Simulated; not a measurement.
`CB(C)CO` + H₂O → `OCO` + `CBC`  (formal hydrolysis of a C–B bond)

Isolated molecules relaxed with PBE0-D4/def2-TZVP; ΔE leaves out vibrations. CBS: MP2 limit from def2 TZ/QZ plus the TZ coupled-cluster correction, frozen cores. This one scheme is used for every species. Functionals use def2-TZVPP. One conformer a species, not always the lowest.

`CB(C)CO`:

Cartesian coordinates in Å:
```
C -0.215 -0.476 1.436
B 0.170 0.104 0.031
C 1.541 0.821 -0.207
C -0.815 -0.047 -1.177
O -2.090 -0.625 -0.958
H -0.292 -1.571 1.372
H 0.496 -0.249 2.233
H -1.209 -0.131 1.746
H 1.740 1.113 -1.241
H 2.372 0.201 0.148
H 1.578 1.726 0.413
H -0.274 -0.594 -1.972
H -0.979 0.950 -1.611
H -2.025 -1.224 -0.212
```

H₂O:

Z-matrix (Å, degrees):
```
O
H 1 0.960
H 1 0.960 2 105.1
```

`OCO`:

Cartesian coordinates in Å:
```
O -0.379 1.156 0.071
C -0.239 -0.190 -0.274
O 0.800 -0.822 0.412
H -0.590 1.201 1.009
H -0.078 -0.194 -1.357
H -1.136 -0.770 -0.036
H 1.622 -0.381 0.176
```

`CBC`:

Cartesian coordinates in Å:
```
C 0.697 0.119 -1.187
B -0.139 0.551 0.054
C -0.615 -0.441 1.156
H 1.733 0.423 -0.964
H 0.435 0.656 -2.102
H 0.718 -0.956 -1.380
H -0.435 1.713 0.167
H -0.608 -0.018 2.164
H -0.109 -1.410 1.156
H -1.677 -0.638 0.935
```

```json
{"level": "PBE0-D4", "ΔE (kJ/mol)": "47.0"}
{"level": "B2PLYP", "ΔE (kJ/mol)": "39.7"}
{"level": "PBE", "ΔE (kJ/mol)": "41.6"}
{"level": "r2SCAN", "ΔE (kJ/mol)": "44.0"}
{"level": "CCSD/def2-TZVPP", "ΔE (kJ/mol)": "43.7"}
{"level": "CCSD(T)/def2-TZVPP", "ΔE (kJ/mol)": "45.5"}
{"level": "HF/def2-QZVPP", "ΔE (kJ/mol)": "23.5"}
{"level": "SCS-MP2/def2-QZVPP", "ΔE (kJ/mol)": "46.0"}
```

**Question.** What does CCSD(T)/CBS give? (Best estimate.)

**Answer.** Computed: +51.2 kJ/mol. The listed levels differ from it by -4.2, -11.5, -9.6, -7.2, -7.5, -5.7, -27.7, -5.2 kJ/mol.

Largest T1 diagnostic among the species: 0.011.

The D4 term adds +8.0 kJ/mol with B3LYP and +4.6 kJ/mol with PBE0; it sums over pairs of atoms, weighted by their polarisabilities, and B3LYP, whose exchange is more repulsive, gets the larger term. In def2-TZVPP, CCSD(T) changes the Hartree–Fock value by +22.8 kJ/mol (the triples alone add +1.8 kJ/mol) and MP2 changes it by +27.5 kJ/mol.

B3LYP here is the variant with VWN-RPA as its local correlation; programs differ in this.

CCSD(T)/CBS has its own doubt, a few kJ/mol and more with outer-core shells, so smaller differences from it don't rank the levels.

Wall-clock times of runs on species here (3 to 14 atoms): PBE0-D4/def2-TZVPP single point (4 runs), 0.2 to 4.8 s each on 2 to 4 threads; CCSD(T)/def2-QZVPP single point (2 runs), 1.4 to 3.1 s each on 2 threads, plus one NVIDIA H100 GPU for one of the runs; PBE0-D4/def2-TZVP relaxation (4 runs), 0.8 s to 1.7 min each on 2 to 4 threads; CCSD(T)/def2-TZVPP single point (4 runs), 0.3 s to 6.5 min each on 2 to 4 threads; MP2/def2-QZVPP single point (2 runs), 23 to 49 s each on 2 to 4 threads; PBE0-D4/def2-TZVP vibrational analysis (2 runs), 0.8 to 88 s each on 2 threads. They ran on AMD EPYC 7R13 or Arm Neoverse N1 (where recorded). Some hosts and some GPUs were shared, so the times are rough. The program was a development build.
